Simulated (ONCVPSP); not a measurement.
# Pseudopotential generation for europium (Eu): ONCV, PBEsol, scalar-relativistic.

Input for ONCVPSP 4.0.1:

```
# ATOM AND REFERENCE CONFIGURATION
# atsym  z   nc   nv     iexc    psfile
  Eu 63.00    9    4  -116133      upf
#
#   n    l    f
    1    0    2.00
    2    0    2.00
    2    1    6.00
    3    0    2.00
    3    1    6.00
    3    2   10.00
    4    0    2.00
    4    1    6.00
    4    2   10.00
    4    3    7.00
    5    0    2.00
    5    1    6.00
    6    0    1.50
#
# PSEUDOPOTENTIAL AND OPTIMIZATION
# lmax
    3
#
#   l,   rc,      ep,       ncon, nbas, qcut
    0    2.20    0.00    3    5    5.40
    1    2.70    0.00    4    9    5.60
    2    2.35    0.15    5    9    3.50
    3    1.55    0.00    4    9   10.10
#
# LOCAL POTENTIAL
# lloc, lpopt,  rc(5),   dvloc0
    4    5    1.35    6.00
#
# VANDERBILT-KLEINMAN-BYLANDER PROJECTORs
# l, nproj, debl
    0    3    1.30
    1    1    1.00
    2    1    0.80
    3    2    1.90
#
# MODEL CORE CHARGE
# icmod, fcfact, rcfact
    0    0.00    0.00
#
# LOG DERIVATIVE ANALYSIS
# epsh1, epsh2, depsh
   -3.00    5.00    0.02
#
# OUTPUT GRID
# rlmax, drl
    6.00    0.01
#
# TEST CONFIGURATIONS
# ncnf
    4
# nvcnf
#   n    l    f
    4
    4    3    7.00
    5    0    2.00
    5    1    6.00
    6    0    2.00
#
    4
    4    3    7.00
    5    0    2.00
    5    1    6.00
    6    0    1.00
#
    4
    4    3    7.00
    5    0    2.00
    5    1    6.00
    6    0    0.00
#
    4
    4    3    6.00
    5    0    2.00
    5    1    6.00
    6    0    2.00
#
```

Command:

```bash
oncvpsp.x < Eu.dat > Eu.out
```

Output (shortened: citation, most of the input echo, consistency checks and plot data are left out):

```
[... start of the log left out ...]
   2   1       -0.983915       -0.983869     41.42

   3   2       -0.155714       -0.149109     61.79

   4   3       -0.209876       -0.208471    204.30

 Testing for highly-localized positive-energy ghosts
       l    <radius>/rc     E Basis Diag.   E Cutoff

       0        0.615695        9.060484     26.28  WARNING - GHOST(+)

Test configuration 0

   n   l     f        eae           eps        diff
   1   0  2.0000-1776.97456672
   2   0  2.0000 -291.90322460
   2   1  6.0000 -260.11044845
   3   0  2.0000  -64.31020721
   3   1  6.0000  -54.41785400
   3   2 10.0000  -41.18933138
   4   0  2.0000  -12.84460475
   4   1  6.0000   -9.59048263
   4   2 10.0000   -5.05895683
   4   3  7.0000   -0.20987706   -0.20987606    1.00D-06
   5   0  2.0000   -1.75236117   -1.75234918    1.20D-05
   5   1  6.0000   -0.98391469   -0.98391471   -1.88D-08
   6   0  1.5000   -0.22112075   -0.22111962    1.13D-06

    Total energies and differences
      AE_ref= -1.08402150D+04  AE_tst= -1.08402150D+04  dif=  0.00D+00
      PS_ref= -9.24778578D+01  PS_tst= -9.24778578D+01  dif=  1.04D-09
      PSP excitation error= -1.04D-09

Test configuration 1

sratom123: lschfb convergence ERROR n,l,iter=   4   3   4
```

The run stopped because the all-electron bound-state solver failed for one shell.

The run took about 2.6 s on one core of a shared server CPU.
